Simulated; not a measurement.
`C[Si](F)(Cl)C#N` and `C[SiH](F)Cl` differ in one atom or group.

PBE0-D4/def2-TZVP geometries, multiplicity 1.

```json
{"property": "ideal-gas entropy at 298 K and 1 bar (rigid rotor, harmonic PBE0-D4/def2-TZVP) / J/(mol·K)", "`C[Si](F)(Cl)C#N`": "364"}
{"property": "HOMO–LUMO gap (B3LYP/def2-TZVPP) / eV", "`C[Si](F)(Cl)C#N`": "8.32"}
{"property": "size of the dipole moment (B3LYP/def2-TZVPP) / D", "`C[Si](F)(Cl)C#N`": "3.59"}
{"property": "LUMO energy (ωB97M-V/def2-TZVPP) / eV", "`C[Si](F)(Cl)C#N`": "1.10"}
{"property": "HOMO–LUMO gap (PBE0/def2-TZVPP) / eV", "`C[Si](F)(Cl)C#N`": "8.79"}
{"property": "HOMO energy (ωB97M-V/def2-TZVPP) / eV", "`C[Si](F)(Cl)C#N`": "-12.09"}
```

(1) Give the same properties after the change, and the shifts. (An estimate is asked.)

Results:

(1) The program gave:
```tsv
property	`C[SiH](F)Cl`	shift
ideal-gas entropy at 298 K and 1 bar (rigid rotor, harmonic PBE0-D4/def2-TZVP) / J/(mol·K)	318	-46
HOMO–LUMO gap (B3LYP/def2-TZVPP) / eV	9.22	0.90
size of the dipole moment (B3LYP/def2-TZVPP) / D	2.06	-1.53
LUMO energy (ωB97M-V/def2-TZVPP) / eV	2.46	1.36
HOMO–LUMO gap (PBE0/def2-TZVPP) / eV	9.67	0.88
HOMO energy (ωB97M-V/def2-TZVPP) / eV	-11.21	0.88
```

With PBE0 the HOMO rises by 0.84 eV and the LUMO rises by 1.73 eV, so the gap widens by about 0.89 eV. PBE moves the HOMO by 0.76 eV and ωB97M-V by 0.88 eV. The zero-point energy changes by -0.8 kJ/mol with -3 modes. Dipoles are sizes alone; their direction can turn.

B3LYP here is the variant with VWN-RPA as its local correlation; programs differ in this.

Positive LUMOs are unbound, so they and the gaps depend on the basis.

Wall times of runs on species here (8 to 9 atoms): PBE0-D4/def2-TZVPP single point (2 runs), 2.4 to 5.5 s each on 2 threads; PBE0-D4/def2-TZVP vibrational analysis (2 runs), 1.7 to 1.8 min each on 2 threads, plus one NVIDIA H100 GPU for one of the runs. The processor was AMD EPYC 7R13 (where recorded). Some hosts and some GPUs were shared, so the times are rough. The program was a development build.
